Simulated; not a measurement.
The structure below was handed to an optimiser as a first guess. C2H10OSi2 (intended: SMILES COC[SiH2][SiH3]), all coordinates scaled by 1.20.

```xyz
15

C      2.9604    -0.4052    -0.5043
O      1.4704     0.3691    -0.3023
C      0.5919    -0.4218     0.9078
Si    -1.3902     0.5943     1.1422
Si    -2.7526     0.4322    -1.1599
H      3.6862    -0.3588     0.6158
H      2.7979    -1.6692    -0.9036
H      3.6438     0.2313    -1.4529
H      1.2235    -0.3540     2.0823
H      0.3572    -1.6956     0.5818
H     -1.1372     2.2898     1.5596
H     -2.3083    -0.1991     2.4229
H     -3.0000    -1.2653    -1.5726
H     -1.8286     1.2202    -2.4400
H     -4.3144     1.2322    -0.9768
```
Charge 0, spin multiplicity 1.

The numbers are results of PBE0/def2-TZVP, restricted as run, not measurements.

After 19 energy evaluations the energy has fallen by 828.8 kJ/mol and the intended bonds are there. Against the start: Newly counted as bonds: C1–H6 (1.34 → 1.10 Å), C1–H7 (1.34 → 1.10 Å), C1–H8 (1.33 → 1.09 Å), C3–H9 (1.34 → 1.10 Å), C3–H10 (1.34 → 1.10 Å), Si4–Si5 (2.68 → 2.34 Å), Si4–H11 (1.76 → 1.49 Å), Si4–H12 (1.76 → 1.49 Å), and likewise Si5–H13, Si5–H14 and Si5–H15. The end point (C1): minimum.

Final geometry:
```xyz
15

C      2.4750    -0.3879    -0.4566
O      1.2069     0.1829    -0.2730
C      0.5250    -0.3546     0.8353
Si    -1.1578     0.5041     0.9900
Si    -2.3204     0.4185    -1.0404
H      3.1211    -0.2150     0.4150
H      2.4048    -1.4710    -0.6273
H      2.9248     0.0821    -1.3317
H      1.1051    -0.2150     1.7617
H      0.3758    -1.4403     0.7185
H     -0.9722     1.9186     1.4160
H     -1.9287    -0.2012     2.0538
H     -2.3801    -0.9852    -1.5335
H     -1.6640     1.2600    -2.0743
H     -3.7154     0.9041    -0.8535
```

Bonds are judged by distance (1.2 times the sum of covalent radii, 1.32 for bridging hydrogen, 1.5 where pieces are held stiffly; atoms across a flat four-ring of two O, N, S or halogen bridges, and doubly bridged s-block atoms, are not joined).
